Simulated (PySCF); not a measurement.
Vibration and rotation of HAt⁻

UHF-CCSD(T) constants of HAt⁻, ²Σ⁺ (doublet), unpaired electrons σ ↑ (basis H def2-SVPD, At def2-SVPD with ECP60; scalar-relativistic core potentials; PySCF 2.14; masses 1.0078 and 209.9871 u):

- ωe: 459.3 cm⁻¹
- ωexe: 40.0 cm⁻¹
- Be: 2.613 cm⁻¹
- αe: 0.243 cm⁻¹
- D (centrifugal): 0.000338 cm⁻¹

(1) Give the vibrational terms G(v) and spacings up to v = 2.

Correlated steps freeze 4 core orbitals. Spin–orbit coupling is left out. The state is the lowest determinant that a PBE0 search found; another state may lie lower at other levels.

Answers

(1) G(v) = ωe(v+½) − ωexe(v+½)².

```csv
v,G(v) (cm⁻¹),G(v) − G(v−1),Bv (cm⁻¹)
0,220,,2.491
1,599,379,2.248
2,898,299,2.006
```
